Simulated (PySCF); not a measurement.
**C2H8BGaO3**

The system: C2H8BGaO3, a molecule; neutral, singlet. The structure, one conformer, was relaxed in the gas phase by PBE0-D3(BJ)/def2-SVP. No frequency run checks that it is a minimum.

SMILES: [CH3][Ga]([CH3])[O]B(O)O

```
atom   x (Å)   y (Å)   z (Å)
  O1   1.747  -2.755   0.190
  B2   1.040  -1.589   0.141
  O3  -0.190  -1.463  -0.565
  O4   1.392  -0.450   0.727
 Ga5  -0.004   0.700   0.223
  C6  -1.414   0.869   1.575
  C7   0.378   1.767  -1.376
  H8   1.355  -3.488  -0.287
  H9  -0.577  -2.193  -1.052
 H10  -1.001   0.668   2.575
 H11  -1.881   1.864   1.575
 H12  -2.199   0.122   1.380
 H13  -0.338   1.519  -2.176
 H14   1.393   1.559  -1.743
 H15   0.289   2.845  -1.174
```

Shieldings: GIAO PBE0/pcSseg-1. Shifts are against computed references at the same level: C TMS (σ 184.4 ppm), H TMS (σ 31.27 ppm). Core levels by delta-SCF with SCAN, pcX-2 on the ionised atom and pcseg-1 elsewhere, spin-free X2C; from the vacuum level, for chosen atoms.

Give the shieldings and core levels atom by atom.


| atoms | bonded to | σ (ppm) | δ (ppm) | core level (eV) |
| --- | --- | --- | --- | --- |
| O1 | 1 B + 1 H | 253.9 | - | 1s 539.06 |
| B2 | 3 O | 83.8 | - | 1s 197.83 |
| O3 | 1 B + 1 H | 251.4 | - | 1s 539.40 |
| O4 | 1 B + 1 Ga | 190.3 | - | 1s 536.65 |
| Ga5 | 2 C + 1 O | 1298.3 | - | - |
| C6 | 1 Ga + 3 H | 190.6 | -6.1 | 1s 289.74 |
| C7 | 1 Ga + 3 H | 189.6 | -5.2 | - |
| H8 | 1 O | 29.19 | 2.08 | - |
| H9 | 1 O | 29.06 | 2.21 | - |
| H10 H11 H12 | 1 C | 31.27 | -0.01 | - |
| H13 H14 H15 | 1 C | 31.26 | 0.01 | - |

Values are those of this one static structure, with the three H of a rotating XH3 group averaged; atoms that internal rotation interchanges would show their mean in an NMR spectrum.

Which of O1, O3, O4 holds its core electrons tightest, and by how much against the loosest?

O3 (bonded to 1 B + 1 H), by 2.75 eV over O4 (bonded to 1 B + 1 Ga).

By CAM-B3LYP/def2-SVPD (TDDFT singlets, Tamm-Dancoff triplets, ionisation by delta-SCF), where does absorption start, and what does vertical ionisation take?

The first singlet with intensity lies at 6.62 eV (f 0.081); what lies below it is dark. The lowest singlet lies at 6.38 eV (f 0.000), the strongest of the first 6 at 6.62 eV (f 0.081), the lowest triplet at 6.11 eV; vertical ionisation takes 9.66 eV.

Shieldings and excitations lack spin-orbit coupling, which matters at and next to atoms heavier than Zn.

Run times: 3 timed runs behind this (inputs of 15 atoms) needed 25 to 91 s of wall time each, on one thread of AMD EPYC 7R43. For example: PBE0/pcSseg-1 NMR shielding, 25 s; TDDFT CAM-B3LYP/def2-SVPD, 91 s. This isn't a like-for-like benchmark. The hosts were shared with other jobs, which can slow a run.
